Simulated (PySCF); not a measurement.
Atom-mapped SMILES (the numbers label the heavy atoms): `[CH2:1]=[CH:2][BH:3][PH:4][SiH3:5]`. Hydrogens are named by the atom that carries them. Ha(C1) is cis to B3; Hb(C1) is trans to B3.

Geometry: PBE0-D3(BJ)/def2-SVP; GIAO shifts from PySCF, gas phase, non-relativistic, averaged over equivalent atoms.

At HF/pcSseg-1 (139 basis functions, 4.9 s wall time on 1 thread of an Arm Neoverse V2, shared host):
```json
{"atoms": "C1", "δ (ppm)": "152.8"}
{"atoms": "C2", "δ (ppm)": "144.7"}
{"atoms": "B3", "δ (ppm)": "78.7"}
{"atoms": "P4", "δ (ppm)": "-206.9"}
{"atoms": "Si5", "δ (ppm)": "-69.9"}
{"atoms": "H(B3)", "δ (ppm)": "7.20"}
{"atoms": "H(C2)", "δ (ppm)": "6.91"}
{"atoms": "Hb(C1)", "δ (ppm)": "6.62"}
{"atoms": "Ha(C1)", "δ (ppm)": "6.59"}
{"atoms": "H(Si5)", "δ (ppm)": "3.97"}
{"atoms": "H(P4)", "δ (ppm)": "2.25"}
```

Chemical shifts δ = σref − σ; $^{13}$C (σref 190.85), $^{29}$Si (σref 393.43), $^{1}$H (σref 31.69) against TMS; $^{11}$B (σref 115.29) against BF3·OEt2; $^{31}$P (σref 356.22) against H3PO4, all at this level.

Question: Predict the values at PBE0/def2-TZVP on the same geometry.

Answer: 
| atoms | δ at PBE0/def2-TZVP | change |
| --- | --- | --- |
| C1 | 148.9 | -3.9 |
| C2 | 149.1 | +4.4 |
| B3 | 78.1 | -0.6 |
| P4 | -212.1 | -5.2 |
| Si5 | -80.5 | -10.6 |
| H(B3) | 7.84 | +0.64 |
| H(C2) | 7.44 | +0.53 |
| Hb(C1) | 6.60 | -0.02 |
| Ha(C1) | 6.71 | +0.12 |
| H(Si5) | 4.56 | +0.59 |
| H(P4) | 3.13 | +0.88 |

Shifts are taken against calculated references (same method and geometry level): $^{13}$C (σ = 186.65 ppm) and $^{29}$Si (σ = 331.56 ppm) and $^{1}$H (σ = 31.48 ppm) against TMS; $^{11}$B (σ = 102.62 ppm) against BF3·OEt2; H3PO4 for $^{31}$P (σ = 280.95 ppm).

The largest change is at Si5 (silicon bonded to P, 3 H). Cost: 215 basis functions, 54 s wall time on 1 thread of an Arm Neoverse N1, shared host.

A carbon bonded to boron is broadened by the quadrupolar boron nucleus and is often missing from a measured spectrum. Experimental scales use liquid or dissolved standards, which lie at an offset from isolated H3PO4.
